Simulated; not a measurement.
Eight cases of atomisation energy with Al to Br (electronic energies, kcal/mol), geometries: B3LYP-D3(BJ)/def2-TZVP. Functionals by the program in def2-TZVPD; columns hold the difference against the high level (AFQMC by cisd_afqmc): A = CCSD(T)/CBS(cc-pV(T+d)Z,cc-pV(Q+d)Z) + [CCSDT(Q) - CCSD(T)]/cc-pV(D+d)Z + core + X2C; B = CCSD(T)/CBS(cc-pVTZ,cc-pVQZ) + [CCSDT(Q) - CCSD(T)]/cc-pVDZ; C = CCSD(T)/CBS(cc-pVTZ,cc-pVQZ) + [CCSDT(Q) - CCSD(T)]/cc-pVTZ; D = CCSD(T)/CBS(def2-TZVPP,def2-QZVPP) + [CCSDT(Q) - CCSD(T)]/def2-SVP; E = CCSD(T)/CBS(def2-TZVPP,def2-QZVPP) + [CCSDT(Q) - CCSD(T)]/def2-TZVPP. The cases were drawn at random from those of this class that have a high level and all functionals, leaving out states under which another spin lies or may lie. Left out are anions, K, Ca, elements past Kr, ionisation of Li, Na and Mg, pi-pi* triplets of linear molecules and other triplets made from a closed-shell parent. Runs that doubt their state, and full CI more than 15 mEh from coupled cluster, are set aside; a case stays where another high level and all functionals remain. AFQMC serves as high level only in triple zeta or larger, with a steady walk, a bar under 0.8 kcal/mol and agreement with other high levels or trials where they ran; where none ran, an unstable determinant or (outside 3d species) a high T1 diagnostic also bars it, so strongly correlated cases are thinned. No case was kept or dropped by the size of a functional's miss. Each difference is the functional minus the high level; affinities count positive where energy is released, gaps as the second state minus the first. Open shells are spin-unrestricted; no spin-orbit coupling. Cores are frozen in correlated methods (noble-gas shells, and filled d and f shells in the p block). Rows without X2C or -DK are non-relativistic. CBS(X,Y): correlation extrapolated as X^-3, Hartree-Fock from the larger set. A bracket is a step between two methods taken in the basis named. Functionals run without relativity, which enters their differences only against level A, the one with X2C. Double hybrids freeze cores in their MP2 part, which is not extrapolated to the basis-set limit, so part of B2PLYP's underbinding here comes from the basis. '+ core + X2C': CCSD(T) terms for core correlation (cc-pwCVTZ, 1s frozen past Ne) and scalar relativity (cc-pVTZ-DK). For partners of very few electrons the exact lower level stands in for a higher one. The T1 diagnostic of H3GeOSe ([O][Se][GeH3], doublet) reaches 0.048 in the sets run. The UHF reference of CH4GeN ([H]/[C]=[N]/[GeH3], doublet) is spin-contaminated (<S^2> up to 0.04 over the pure value in the sets run).

```tsv
case	level	value	PBE	wB97M-V	B2PLYP
CH4GeN (SMILES [C](=[N]\[GeH3])/[H], doublet)	B	522.2	12.5	0.7	-4.6
BH2SeCl (SMILES B(Cl)[SeH])	E	365.8	9.2	2.5	-3.9
H2GeOCl (SMILES [O][GeH2][Cl], doublet)	D	309.9	1.6	-2.7	-8.6
BSiH3F (SMILES [SiH3][B]F, doublet)	A	443.3	4.3	0.5	-4.1
H3GeSeO (SMILES [O][Se][GeH3], doublet)	B	357.8	11.1	-4.3	-7.8
CH5Ge (SMILES [GeH2][CH3], doublet)	C	506.8	-0.6	-1.2	-8.2
GePH4 (SMILES [GeH3][PH], doublet)	E	342.3	-2.3	1.5	-6.5
GeH4S (SMILES [SH][GeH3])	E	376.1	-6.5	-1.3	-10.4
```

Over these rows, PBE: mean +3.7, mean absolute 6.0, median absolute 5.4, largest +12.5; wB97M-V: mean -0.5, mean absolute 1.8, median absolute 1.4, largest -4.3; B2PLYP: mean -6.8, mean absolute 6.8, median absolute 7.2, largest -10.4 kcal/mol. PBE lies above in 5 and below in 3 of the eight.
